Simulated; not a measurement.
The rutherfordium ion Rf4+, [Rn] 5f14. Calculated with a radial shooting solver on a logarithmic mesh with Libxc functionals: non-relativistic Kohn-Sham, PBE, spin-polarised, spherical densities, point nucleus. Every spin shell is full or empty, so the densities are truly spherical. Functionals are evaluated on that one density, not self-consistently. Rank these orbital-free kinetic functionals by their error against the exact value of the orbitals, and give that value: Thomas-Fermi, TF + vW, TF + vW/5, LC94, APBEK, Perdew 92, Thakkar, LKT.

Answer. Exact: 34333.0 hartree. From best to worst, with 100 (|E| - |E exact|)/|E exact| (equal figures are ties): LC94 +0.04, APBEK +0.06, Perdew 92 -0.62, Thakkar -0.84, TF + vW/5 +2.25, Thomas-Fermi -4.23, LKT +14.43, TF + vW +28.17.

Cost: the run behind this took 0.52 s on one thread (processor not recorded).
